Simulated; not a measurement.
The numbers below are computed, except where a source is named.
All-electron atom: the plutonium ion Pu93+ in 1s1.

Level of theory: Dirac Kohn-Sham, PBE, spin-unpolarised, spherical densities, finite nucleus; Fermi nuclear charge, rms radius 5.8948 fm (a radial shooting solver on a logarithmic mesh with Libxc functionals).

Energy parts (eV):
total: -138767.65
kinetic: 189023.91
electron-nucleus: -327950.51
Hartree: 998.61
exchange-correlation: -839.66

Orbitals (lengths in bohr, moments of r in powers of bohr; <r^-3> diverges for s and p1/2; r(max) is where P^2 peaks):
orbital	occ.	eigenvalue (eV)	<r^-3>	r(max)	<r^4>	small-component weight
1s1/2	1	-137982.8	-	0.007767	1.672e-07	1.35e-01
2s1/2	0	-35536.69	-	0.04530	0.00001866	3.49e-02
2p1/2	0	-35485.11	-	0.03155	9.884e-06	3.49e-02
2p3/2	0	-30505.40	44900	0.04019	0.00001884	3.00e-02

The highest occupied level is 1s1/2 at -137983 eV. Summed over all electrons, <r^2> = 0.0002416 bohr^2, which gives a Langevin (diamagnetic) susceptibility term of -0.000191 x 10^-6 cm^3/mol. The electron density at the nucleus is 2.924e+06 e/bohr^3. For comparison, the ionisation energy in NIST's Atomic Spectra Database is 138640 eV (theoretical). In exact Kohn-Sham theory the highest level is minus the ionisation energy; the functional's error, spin-orbit coupling or QED terms that a run lacks, the filling of open shells and the uncertainty of a tabulated value can all part the two.

Beside tabulated values, note that spin-unpolarised runs miss the spin-polarisation part of the exchange energy of open shells.

Time and hardware: the run behind this took 0.04 s on one thread (processor not recorded).
